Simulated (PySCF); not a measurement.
Members of one series of related molecules.

All values: PBE0/pcSseg-1 (PySCF) at GFN2-xTB geometries, gas phase, one conformer each.

Question: Rank by LUMO energy, highest first.
A. `O=[S@@]1CC[C@@H](CC(F)(F)F)C1`
B. `NC[C@@H]1CC[S@](=O)C1`
C. `C/N=C\[C@@H]1CC[S@](=O)C1`
D. `N([C@@H]1CC[S@](C1)=O)[SiH3]`

Answer: B (0.92 eV), A (0.69 eV), D (0.28 eV), C (-0.45 eV).

Question: Rank by HOMO–LUMO gap, highest first.
A. `NC[C@@H]1CC[S@](=O)C1`
B. `O=[S@@]1CC[C@@H](N[SiH3])C1`
C. `C1[C@@H](/C=N\C)C[S@@](=O)C1`

Answer: A (7.33 eV), B (6.73 eV), C (6.10 eV).

All values together:

```tsv
SMILES	formula	μ (D)	HOMO (eV)	LUMO (eV)	lowest IAO charge (e)	highest IAO charge (e)	lowest Hirshfeld charge (e)	highest Hirshfeld charge (e)
C/N=C\[C@@H]1CC[S@](=O)C1	C6H11NOS	3.92	-6.55	-0.45	-0.907 (O)	+1.062 (S)	-0.374 (O)	+0.327 (S)
O=[S@@]1CC[C@@H](CC(F)(F)F)C1	C6H9F3OS	3.41	-6.65	0.69	-0.907 (O)	+1.065 (S)	-0.374 (O)	+0.328 (S)
NC[C@@H]1CC[S@](=O)C1	C5H11NOS	2.73	-6.40	0.92	-0.911 (O)	+1.052 (S)	-0.370 (O)	+0.324 (S)
O=[S@@]1CC[C@@H](N[SiH3])C1	C4H11NOSSi	4.26	-6.44	0.28	-0.911 (O)	+1.060 (S)	-0.378 (O)	+0.348 (Si)
```

Conformers: `[CH3:1]/[N:2]=[CH:3]\[C@@H:4]1[CH2:5][CH2:6][S@:7](=[O:8])[CH2:9]1` with N2–C3–C4–C5 -144°, C3–C4–C5–C6 -170°, C4–C5–C6–S7 45°, C5–C6–S7–O8 85°, C6–S7–C9–C4 -7°; `[O:1]=[S@@:2]1[CH2:3][CH2:4][C@@H:5]([CH2:6][C:7]([F:8])([F:9])[F:10])[CH2:11]1` with C4–C5–C6–C7 -67°, O1–S2–C3–C4 -115°, S2–C3–C4–C5 34°, C3–C4–C5–C6 -172°, C4–C5–C11–S2 44°; `[NH2:1][CH2:2][C@@H:3]1[CH2:4][CH2:5][S@:6](=[O:7])[CH2:8]1` with H–N1–C2–C3 176° and -66°, N1–C2–C3–C4 -160°, C2–C3–C4–C5 -72°, C3–C4–C5–S6 -34°, C4–C5–S6–O7 116°, C5–S6–C8–C3 20°; `[O:1]=[S@@:2]1[CH2:3][CH2:4][C@@H:5]([NH:6][SiH3:7])[CH2:8]1` with C4–C5–N6–Si7 -90°, O1–S2–C3–C4 -114°, S2–C3–C4–C5 33°, C3–C4–C5–N6 -173°, C4–C5–C8–S2 44°.

Time and hardware: 4 timed runs behind this (PBE0/pcSseg-1 NMR shielding; inputs of 19 to 20 atoms) took 34 s to 1.8 min of wall time each, on one thread of Arm Neoverse V1 or Intel Xeon at 2.7 GHz (where recorded). Some hosts were shared, so the times are rough.
